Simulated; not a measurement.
Total energies of `C[SiH2]CF`.

Cartesian coordinates in Å:
```
C -0.445 0.196 -1.505
Si 0.011 -0.761 0.030
C 0.483 0.421 1.435
F -0.564 1.307 1.689
H -0.764 -0.476 -2.306
H 0.402 0.781 -1.869
H -1.267 0.883 -1.290
H -1.124 -1.610 0.481
H 1.195 -1.637 -0.206
H 1.369 1.013 1.178
H 0.704 -0.118 2.362
```

Total charge 0; spin multiplicity 1. Geometry: relaxed with PBE0-D4/def2-TZVP. It is one conformer, not always the lowest. Basis def2-TZVPP.

RPA on PBE orbitals: Hartree–Fock energy of these orbitals -468.21696 Eh, correlation -1.22802 Eh (frozen core).

| functional | energy without D4 (Eh) | D4 term (kJ/mol) |
| --- | --- | --- |
| LDA (SPW92) | -467.26299 | – |
| PBE | -469.47552 | -17.6 |
| revPBE | -469.71948 | -56.2 |
| BLYP | -469.77810 | -39.0 |
| r2SCAN | -469.72042 | -4.4 |
| B97M-V | -469.73134 | – |
| PBE0 | -469.52145 | -14.8 |
| B3LYP | -469.87219 | -28.2 |
| r2SCANh | -469.71089 | -4.6 |
| r2SCAN0 | -469.69753 | -5.1 |
| HSE06 (plane-wave form) | -469.50544 | -13.7 |
| BHLYP | -469.75341 | -20.7 |
| CAM-B3LYP | -469.77824 | -14.8 |
| LC-ωPBE | -469.65191 | – |
| ωB97X-V | -469.74008 | – |
| ωB97M-V | -469.73943 | – |
| B2PLYP | -469.58697 | – |
| PBE-QIDH | -469.41427 | – |

B3LYP takes the VWN-RPA correlation (the form of Gaussian; ORCA's B3LYP/G). HSE06 is the plane-wave form, built on full-range PBE exchange. The double hybrids freeze the cores in their second-order part.

LC-ωPBE has ω = 0.4 bohr⁻¹.

Wall-clock times of runs on this molecule (11 atoms): LC-wPBE/def2-TZVPP single point, 3.6 s; PBE0-D4/def2-TZVPP single point, 3.8 s; wB97X-V/def2-TZVPP single point, 12 s; wB97M-V/def2-TZVPP single point, 18 s; PBE0-D4/def2-TZVP relaxation, 26 s; PBE0-D4/def2-TZVP vibrational analysis, 3.1 min. They ran on 2 threads of Arm Neoverse V1. The hosts were shared, so the times are rough. The program was a development build.
